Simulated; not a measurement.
Re4+, 71 electrons, occupied as [Xe] 4f14 5d2.5 6p0.5 (fractional occupations, a model configuration).

Calculated with a radial shooting solver on a logarithmic mesh with Libxc functionals: Dirac Kohn-Sham, PBE, spin-unpolarised, spherical densities, finite nucleus; open shells are shared between the two j in proportion to 2j + 1; Fermi nuclear charge, rms radius 5.3698 fm.

Energy parts (eV):
part                       energy
total                  -454737.25
kinetic                 513989.81
electron-nucleus      -1134060.99
Hartree                 174351.50
exchange-correlation     -9017.56

Orbitals (lengths in bohr, moments of r in powers of bohr; r(max) is where P^2 peaks; r(90%) holds 90 % of the orbital's charge):
| orbital | occ. | eigenvalue (eV) | r(max) | r(90%) | <r> | <r^2> |
|---|---|---|---|---|---|---|
| 1s1/2 | 2 | -71580.00 | 0.01124 | 0.0329 | 0.01804 | 0.0004481 |
| 2s1/2 | 2 | -12442.10 | 0.06473 | 0.118 | 0.07559 | 0.006819 |
| 2p1/2 | 2 | -11909.93 | 0.04802 | 0.104 | 0.06246 | 0.004859 |
| 2p3/2 | 4 | -10470.31 | 0.05496 | 0.115 | 0.07054 | 0.006057 |
| 3s1/2 | 2 | -2916.920 | 0.1822 | 0.290 | 0.1969 | 0.04448 |
| 3p1/2 | 2 | -2678.785 | 0.1705 | 0.281 | 0.1870 | 0.04075 |
| 3p3/2 | 4 | -2366.137 | 0.1847 | 0.302 | 0.2019 | 0.04730 |
| 3d3/2 | 4 | -1965.308 | 0.1445 | 0.275 | 0.1765 | 0.03659 |
| 3d5/2 | 6 | -1897.435 | 0.1485 | 0.281 | 0.1811 | 0.03838 |
| 4s1/2 | 2 | -646.2650 | 0.4131 | 0.633 | 0.4405 | 0.2193 |
| 4p1/2 | 2 | -546.7973 | 0.4125 | 0.647 | 0.4450 | 0.2256 |
| 4p3/2 | 4 | -473.8675 | 0.4423 | 0.695 | 0.4784 | 0.2604 |
| 4d3/2 | 4 | -310.3622 | 0.4382 | 0.739 | 0.4934 | 0.2821 |
| 4d5/2 | 6 | -296.8850 | 0.4475 | 0.756 | 0.5047 | 0.2951 |
| 5s1/2 | 2 | -131.7955 | 0.9364 | 1.47 | 1.027 | 1.183 |
| 5p1/2 | 2 | -101.2796 | 0.9984 | 1.62 | 1.117 | 1.406 |
| 4f5/2 | 6 | -91.0379 | 0.4143 | 0.942 | 0.5735 | 0.4073 |
| 5p3/2 | 4 | -89.8022 | 1.077 | 1.75 | 1.207 | 1.642 |
| 4f7/2 | 8 | -88.5170 | 0.4192 | 0.956 | 0.5820 | 0.4197 |
| 5d3/2 | 1 | -48.5022 | 1.316 | 2.32 | 1.557 | 2.775 |
| 5d5/2 | 1.5 | -47.2206 | 1.348 | 2.38 | 1.594 | 2.907 |
| 6p1/2 | 0.166667 | -32.9379 | 2.478 | 3.81 | 2.682 | 8.014 |
| 6p3/2 | 0.333333 | -30.8780 | 2.648 | 4.03 | 2.847 | 9.023 |

The highest occupied level is 6p3/2 at -30.878 eV. Summed over all electrons, <r^2> = 34.64 bohr^2, which gives a Langevin (diamagnetic) susceptibility term of -27.4 x 10^-6 cm^3/mol.

The run behind this took 0.19 s of wall time on one thread (processor not recorded).
